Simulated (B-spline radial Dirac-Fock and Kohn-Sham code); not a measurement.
## Ds: input and output of one calculation

ΔSCF core binding energies without Breit or QED terms, calculated with a radial B-spline solver. Keys: rel is the Hamiltonian (dirac, or spin-free x2c and nr, where L3 and M5 stand for the whole 2p and 3d shells), method is hf or an exchange,correlation pair (spin-unpolarised, also for the hole states), nuc the nuclear model, radius_factor scales its radius, rmax is the box in bohr, h the logarithmic mesh step, order the B-spline order, points the quadrature points per cell, c_factor scales the speed of light, and damp, ndamp, maxit and tol steer the iteration. The run stops when the commutator error falls below 10·tol·max(1, Z/10), or the numerical noise floor, and the energy has settled to about 1e-8 Ha; the virial ratio is −V/T.

Input (task.json):

```json
{"items": [{"Z": 110, "q": 0, "cfg": [[1, 0, 2], [2, 0, 2], [2, 1, 6], [3, 0, 2], [3, 1, 6], [3, 2, 10], [4, 0, 2], [4, 1, 6], [4, 2, 10], [4, 3, 14], [5, 0, 2], [5, 1, 6], [5, 2, 10], [5, 3, 14], [6, 0, 2], [6, 1, 6], [6, 2, 9], [7, 0, 1]], "A": 282, "rrms": 6.0522, "do": "settings", "holes": ["K", "L3", "M5"],
  "settings": [{"rel": "dirac", "method": "hf", "nuc": "fermi", "radius_factor": 0.8, "rmax": 45.0, "h": 0.4, "order": 6, "points": 10, "c_factor": 1.0, "maxit": 60, "damp": 0.5, "ndamp": 3, "tol": 1e-08}]}]}
```

Command: `python xray2_run.py task.json out`

Ground-state iterations:

```
iter   energy (Ha)        error
   1   -45058.73231566  1.05e+01
   2   -45064.50704924  6.66e-01
   3   -45066.11026950  2.12e-01
   4   -45066.14622547  9.25e-02
   5   -45066.15018719  1.61e-02
   6   -45066.15052710  2.50e-03
   7   -45066.15054611  4.34e-04
   8   -45066.15054728  9.12e-05
   9   -45066.15054742  3.93e-05
  10   -45066.15054744  1.01e-06
```

The ground state converged in 10 iterations, with total energy -45066.15055 Ha, virial ratio 1.71281 and highest orbital energy -9.01 eV. ΔSCF binding energies: K (1s) 183399.1 eV, L3 (2p3/2) 26196.4 eV, M5 (3d5/2) 5891.5 eV.
